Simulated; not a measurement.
These are the eigenvalues of the occupied orbitals of an atom or ion with whole-number occupations (eV). All-electron calculation, non-relativistic Kohn-Sham, LB94 model potential, spin-polarised, spherical densities, point nucleus. Program: a radial shooting solver on a logarithmic mesh with Libxc functionals.

orbital  eigenvalue
1s up     -116342.0
1s down   -116341.8
2s up     -23631.06
2s down   -23628.88
2p up     -23050.64
2p down   -23046.67
3s down   -8765.243
3s up     -8765.234
3p up     -8488.021
3p down   -8487.093
3d up     -7981.386
3d down   -7980.104
4s up     -4475.386
4s down   -4466.903
4p up     -4349.097

Which element is it, and in what charge state? The configuration may be excited. Open shells, if any, are filled with parallel spins first.

Answer. Z = 97, berkelium, charge +64: Bk64+ in [Ar] 3d10 4s2 4p3. The list shows which subshells hold electrons but not how many an open one holds; the 1s level, -4275.5 hartree, gives Z - s = 92.5 by -(Z - s)^2/2, which with screening narrows Z to a few neighbours, and the depths of the outer levels then fix element, charge and occupations together.

The run behind this needed 0.16 s on one thread (processor not recorded).
